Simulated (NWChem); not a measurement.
AlH5O4; SMILES of its parts O.[Al]([OH])([OH])[OH]

```xyz
10

Al     0.0549     0.2223     0.1335
O      1.3364    -0.7592     0.7637
H      1.8170    -0.5971     1.5749
O     -1.5375    -0.0167     0.7657
H     -2.1309     0.7130     0.9463
O      0.3474     1.7692    -0.5402
H      1.2050     2.0431    -0.8661
O     -0.2476    -1.2088    -1.1970
H     -1.1468    -1.4518    -0.9148
H      0.3529    -1.8723    -0.8131
```
Atoms are numbered in this order, from 1.

Geometry: optimised at PBE0/def2-SVP.

### Question
List the 4 lowest vertical singlet excitations from B3LYP/6-31+G* (spherical d), TDA (NWChem).

### Answer
```tsv
state	energy (eV)	oscillator strength	leading excitation (squared amplitude)
S1	6.15	0.015	HOMO → LUMO (0.98)
S2	6.48	0.030	HOMO−1 → LUMO (0.95)
S3	6.55	0.055	HOMO−2 → LUMO (0.96)
S4	6.98	0.053	HOMO−3 → LUMO (0.97)
```
